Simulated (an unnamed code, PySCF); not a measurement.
This PySCF input computes a PBE/def2-TZVPD energy:

```python
from pyscf import gto, scf, dft

mol = gto.M(
    atom='''
    B    -1.03929903   -1.88543556    0.43995818
    H    -1.94445218   -1.63127486   -0.36109026
    I     0.13473485    0.20865005   -0.03469246
    ''',
    basis='def2-tzvpd',
    ecp='def2-tzvp',
    charge=-1,
    spin=0,
    verbose=4,
)

mf = dft.RKS(mol, xc='pbe').density_fit(auxbasis='def2-universal-jkfit')
mf.grids.level = 3
mf.conv_tol = 1e-9
mf.max_cycle = 100
mf.max_memory = 1500
mf.kernel()
if not mf.converged:
    mf = mf.newton()
    mf.kernel(mf.make_rdm1())
mf.analyze()
```

Task: Write the same calculation for the unnamed code and say what it gives.

Result: 
Unnamed-code input:
```yaml
crystal:
  periodic: [false, false, false]
  atoms:
    - {symbol: B, position_ang: [-1.03929903, -1.88543556, 0.43995818]}
    - {symbol: H, position_ang: [-1.94445218, -1.63127486, -0.36109026]}
    - {symbol: I, position_ang: [0.13473485, 0.20865005, -0.03469246]}
basis:
  gaussian:
    orbitals: def2-TZVPD
hamiltonian:
  xc: {name: PBE}
total_charge: -1
output: {forces: true}
```
It gives -323.07464 Eh, and PySCF -323.07466 Eh, a difference of 0.02 mEh, from the treatment of integrals and grids.
